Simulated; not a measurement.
A set of 12 reactions (ligand exchange), with CCSD(T)/CBS values in kJ/mol:

```tsv
reaction	ΔE
`[OH][AlH][NH][SiH3]` + `C[SeH]` → `C[Se][AlH][OH]` + `N[SiH3]`	-14.9
`FC[NH][AlH][SH]` + `C=N` → `C=[N][AlH][SH]` + `NCF`	15.1
`C=NC[O][SbH2]` + `N[SiH3]` → `[SiH3][NH][SbH2]` + `C=NCO`	11.6
`C[Si](F)(Cl)[O][AlH2]` + H–F → `C[Si](F)(F)[O][AlH2]` + HCl	-50.0
`C=C=C[SiH2][SiH3]` + `CBO` → `CBO[SiH2][SiH3]` + `C=C=C`	-60.1
`C[O][Ga]([Cl])[Cl]` + HCl → `[Cl][Ga]([Cl])[Cl]` + CH₃OH	-53.3
`CSB(F)Cl` + HCl → `FB(Cl)Cl` + CH₃SH	-2.3
`[SH][SnH3]` + CH₃SH → `C[S][SnH3]` + H₂S	2.1
`C[Se][SiH2]O` + `[SiH3]S` → `O[SiH2]S[SiH3]` + `C[SeH]`	-10.0
`CC[SiH](O)[SiH3]` + H–F → `CC[SiH](O)F` + SiH₄	-165.2
`C[B](C)[ZnH]` + NH₃ → `[NH2][ZnH]` + `CBC`	-53.4
`C=C=C[SiH2][SiH3]` + `[OH][GeH2][OH]` → `[OH][GeH2][O][SiH3]` + `C=C=C[SiH3]`	-103.1
```

Calculated with an electronic-structure code (gas phase, PBE0-D4/def2-TZVP geometries, no zero-point term in ΔE). CBS: MP2 limit from def2 TZ/QZ plus the TZ coupled-cluster correction, frozen cores. This one scheme is used for every species. Functionals use def2-TZVPP. B3LYP here is the variant with VWN-RPA as its local correlation; programs differ in this. Elements past krypton have def2 core potentials. For Ga, Ge, Sb, Se, Sn outer-core shells are correlated without core-valence functions, which leaves a few kJ/mol of doubt a bond. Scalar relativity is left out up to krypton. Each species was taken in one conformer, which may not be the lowest.

Question: Give the mean, mean absolute and largest difference (level minus CCSD(T)/CBS, kJ/mol) for: PBE-D4, B3LYP-D4, ωB97X-V, ωB97M-V, B2PLYP, r2SCAN, B3LYP, HF/def2-TZVPP, CCSD(T)/def2-TZVPP, MP2/def2-QZVPP, SCS-MP2/def2-QZVPP, HF/CBS(def2), MP2/CBS(def2), CCSD/CBS(def2). (Best estimate.)

Answer: the program gave:
| level | mean | mean absolute | largest |
| --- | --- | --- | --- |
| PBE-D4 | 5.8 | 8.4 | 27.7 |
| B3LYP-D4 | -0.7 | 2.8 | -7.4 |
| ωB97X-V | -0.9 | 2.2 | -3.9 |
| ωB97M-V | -1.8 | 3.0 | -9.4 |
| B2PLYP | -2.7 | 4.0 | -12.3 |
| r2SCAN | -0.4 | 3.6 | -7.9 |
| B3LYP | -2.7 | 4.7 | -12.4 |
| HF/def2-TZVPP | -11.7 | 13.8 | -34.5 |
| CCSD(T)/def2-TZVPP | -0.2 | 2.2 | 4.9 |
| MP2/def2-QZVPP | -1.4 | 2.9 | -7.4 |
| SCS-MP2/def2-QZVPP | -3.1 | 4.1 | -12.7 |
| HF/CBS(def2) | -12.2 | 14.6 | -37.0 |
| MP2/CBS(def2) | -1.1 | 2.9 | 6.6 |
| CCSD/CBS(def2) | -1.7 | 2.2 | -4.3 |

The largest T1 diagnostic in the set is 0.016, for `[NH2][ZnH]` (customary mark 0.02).

CCSD(T)/CBS is a level of theory with its own doubt, and the functionals carry their triple-zeta basis error, so these figures describe this set and don't rank the functionals.

Wall-clock times of runs on species here (2 to 15 atoms): PBE-D4/def2-TZVPP single point (41 runs), 0.2 to 7.5 s each on 2 to 4 threads, plus one NVIDIA H100 GPU for one of the runs; B97M-V/def2-TZVPP single point (31 runs), 0.45 to 16 s each on 2 to 4 threads; PBE0-D4/def2-TZVP relaxation (41 runs), 0.6 s to 4.5 min each on 2 to 4 threads, plus one NVIDIA H100 GPU for one of the runs; CCSD(T)/def2-TZVPP single point (39 runs), 0.25 s to 18 min each on 2 to 4 threads, plus one NVIDIA H100 GPU for one of the runs. They ran on various AMD EPYC, Arm Neoverse and Intel Xeon processors (where recorded). Some hosts and some GPUs were shared, and the program was a development build.
